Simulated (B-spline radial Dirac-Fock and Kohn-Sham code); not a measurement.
Bk³⁹⁺: scattering cross sections and density moments

System: Bk³⁹⁺, [Kr] 4d10 4f12.

The computed values come from a radial B-spline solver: Dirac-Fock densities.

* Sum of ⟨r⟩: 12.03 bohr
* Sum of ⟨r²⟩: 3.634 bohr²
* Sum of ⟨1/r⟩: 814.89 per bohr
* Langevin diamagnetic susceptibility: -2.88 × 10⁻⁶ cm³/mol
* Lamb shielding (α²/3)Σ⟨1/r⟩: 14460 ppm

Coherent scattering is the Thomson cross section weighted by f₀², without anomalous dispersion; incoherent scattering is Klein-Nishina weighted by S. The Lamb formula is the non-relativistic shielding expression. Electron correlation is left out. A dash stands where the photon energy is too low for the impulse approximation behind that column.

```
hν (keV)  coherent (b)  incoherent (b)  incoherent per electron (b)
       2          2211               –                            –
       5          2080               –                            –
  8.0478          1866               –                            –
      10          1708               –                            –
 17.4793          1136           7.025                        0.121
      20         987.9           8.194                        0.141
      30         609.5           12.06                        0.208
     200         32.07           20.30                        0.350
```
